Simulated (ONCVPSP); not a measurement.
Building the ONCV potential for As (LDA (Perdew-Wang 92), fully relativistic).

The input file (ONCVPSP 4.0.1):

```
# ATOM AND REFERENCE CONFIGURATION
# atsym  z   nc   nv     iexc    psfile
  As 33.00    5    3  -001012      upf
#
#   n    l    f
    1    0    2.00
    2    0    2.00
    2    1    6.00
    3    0    2.00
    3    1    6.00
    3    2   10.00
    4    0    2.00
    4    1    3.00
#
# PSEUDOPOTENTIAL AND OPTIMIZATION
# lmax
    3
#
#   l,   rc,      ep,       ncon, nbas, qcut
    0    1.20    0.00    4    7    6.30
    1    1.40    0.00    4    8    6.70
    2    1.00    0.00    4    8   16.90
    3    1.50    0.40    5    8    7.00
#
# LOCAL POTENTIAL
# lloc, lpopt,  rc(5),   dvloc0
    2    5    1.00    0.00
#
# VANDERBILT-KLEINMAN-BYLANDER PROJECTORs
# l, nproj, debl
    0    1    1.80
    1    3    3.60
    2    0    0.30
    3    2    1.00
#
# MODEL CORE CHARGE
# icmod, fcfact, rcfact
    2    0.65    0.85
#
# LOG DERIVATIVE ANALYSIS
# epsh1, epsh2, depsh
   -3.00    5.00    0.02
#
# OUTPUT GRID
# rlmax, drl
    6.00    0.01
#
# TEST CONFIGURATIONS
# ncnf
    4
# nvcnf
#   n    l    f
    3
    3    2   10.00
    4    0    2.00
    4    1    2.00
#
    3
    3    2   10.00
    4    0    2.00
    4    1    1.00
#
    3
    3    2   10.00
    4    0    2.00
    4    1    0.00
#
    3
    3    2   10.00
    4    0    2.00
    4    1    2.50
#
```

Command:

```bash
oncvpspr.x < As.dat > As.out
```

The program printed (shortened: citation, most of the input echo, consistency checks and plot data are left out):

```
ONCVPSP  (Optimized Norm-Conservinng Vanderbilt PSeudopotential)
relativistic version 4.0.1

#   n    l    f        energy (Ha)
    1    0    2.00    -4.2978652D+02
    2    0    2.00    -5.4525046D+01
    2    1    6.00    -4.7424589D+01    -4.8765492D+01
    3    0    2.00    -6.9615482D+00
    3    1    6.00    -4.8411878D+00    -5.0262451D+00
    3    2   10.00    -1.4916654D+00    -1.5185060D+00
    4    0    2.00    -5.4007234D-01
    4    1    3.00    -1.9292557D-01    -2.0330526D-01

Reference configufation results
  iterations    23
  all-electron total energy (Ha)   -2.25787465D+03

Begin loop to  construct optimized pseudo wave functions
and semi-local pseudopoentials for all angular momenta

Calculating optimized projector #   1

 for l=   0

    Fraction of norm inside rc  0.126350
    Optimizing pswf for qcut=   6.30 a_B^-1,  ecut=  19.86 Ha

optimize: ERROR ps0norm > uunorm, code will stop
```

The run stopped because the continuity conditions at rc already need more norm inside rc than the all-electron wave has, so norm conservation cannot be met.

The run took about 0.62 s on one core of a shared server CPU.
